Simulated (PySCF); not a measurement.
A GIAO shielding run with PySCF 2.14 (density fitting, non-relativistic, gas phase) on SMILES C[CH+]/C=C\C(F)(F)C(F)(F)F, [C₆H₆F₅]+:

```
{"job": {"kind": "nmr", "xc": "PBE0", "basis": "pcSseg-1"}, "charge": 1, "multiplicity": 1}
C      2.687127     0.445882    -0.257363
C      1.314758     0.065581    -0.208777
C      0.771489    -0.732083     0.816491
C     -0.538439    -1.074653     0.953527
C     -1.681313    -0.624017     0.104815
F     -2.718567    -1.462040     0.183220
F     -1.370432    -0.478726    -1.201180
C     -2.154831     0.807728     0.617027
F     -2.463632     0.758378     1.900687
F     -3.173569     1.245178    -0.078092
F     -1.127303     1.654183     0.467589
H      3.300275     0.067470     0.557349
H      3.113173     0.174783    -1.237154
H      2.759216     1.544019    -0.329225
H      0.672943     0.414190    -1.011990
H      1.456751    -1.105645     1.569983
H     -0.854644    -1.688198     1.792644
```

Hardware: 1 thread of an Arm Neoverse V2, shared host. The job also computes population analyses, field gradients.

Q: How large is the calculation?

A: 86 electrons, 217 basis functions and 1123 auxiliary functions.

Q: How long does it take?

A: 42 s of wall time, with 14 SCF cycles and 5 response iterations. Times on a shared host scatter by some tens of per cent.
